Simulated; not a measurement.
The structure below was handed to an optimiser as a first guess. SH4, start shape: seesaw.

```xyz
5

S     -0.1407    -0.2438     0.0000
H     -0.1407    -0.2438     1.4074
H     -0.1407    -0.2438    -1.4074
H      1.2666    -0.2438     0.0000
H     -0.8444     0.9750     0.0000
```
Charge 0, spin multiplicity 1.

**Question.** What does the optimisation end at, by frozen-core CCSD(T)/def2-TZVP, restricted?

**Answer.** After 8 energy evaluations the energy has fallen by 14.7 kcal/mol and the intended bonds are there, in a shape that is four-coordinate with largest angles of 157° and 157°. The end point (C4v): minimum.

Final distances S1–H2 1.395 Å, S1–H3 1.395 Å, S1–H4 1.395 Å, S1–H5 1.395 Å; angles at S1 88, 88, 88, 88, 157, 157°.

Bonds are judged by distance (1.2 times the sum of covalent radii, 1.32 for bridging hydrogen, 1.5 where pieces are held stiffly; atoms across a flat four-ring of two O, N, S or halogen bridges, and doubly bridged s-block atoms, are not joined).
